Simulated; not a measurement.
System: InF, net charge 0, triplet state (an excited state: the ground state of InF is a closed-shell singlet, and an electron affinity taken from the triplet includes the singlet–triplet excitation energy). SMILES: [F][In]
Geometry: optimised at B3LYP-D3(BJ)/def2-TZVP.

Quantity: vertical electron affinity (to the doublet state of charge -1; a negative value means that the extra electron is unbound and the number depends on the basis; each state is the SCF solution reached for its spin), in eV. Correlated levels leave the core frozen; radicals and triplets are spin-unrestricted; no spin-orbit term is included. Frozen are the shells of the preceding noble gas and the d and f shells that filled before the atom's block. Past Kr the def2 sets carry scalar-relativistic core potentials. Anions need diffuse functions: plain sets have none, and the def2-D sets add few, on some elements no p functions. CBS marks a two-point X^-3 extrapolation of the correlation energy; Hartree-Fock from the larger set. The bracket is a focal-point correction in the basis named.

```csv
level,program,vertical electron affinity (eV)
SVWN5/def2-TZVPD,unnamed code,4.22
PBE/def2-TZVPD,unnamed code,3.89
B2PLYP/def2-TZVPD,unnamed code,(withheld)
RI-MP2/def2-TZVPPD,unnamed code,3.20
SCS-MP2/def2-QZVPPD,unnamed code,3.40
CCSD/def2-SVPD,unnamed code,(withheld)
CCSD(T)/def2-SVPD,unnamed code,(withheld)
CCSD(T)/def2-QZVPPD,unnamed code,3.49
"RI-MP2/CBS(def2-TZVPPD,def2-QZVPPD)+[CCSD(T)-MP2]/def2-QZVPPD",unnamed code,3.53
```

Problem. Complete the blanks.

Solution. 
- B2PLYP/def2-TZVPD, vertical electron affinity (eV): 3.72
- CCSD/def2-SVPD, vertical electron affinity (eV): 3.26
- CCSD(T)/def2-SVPD, vertical electron affinity (eV): 3.27
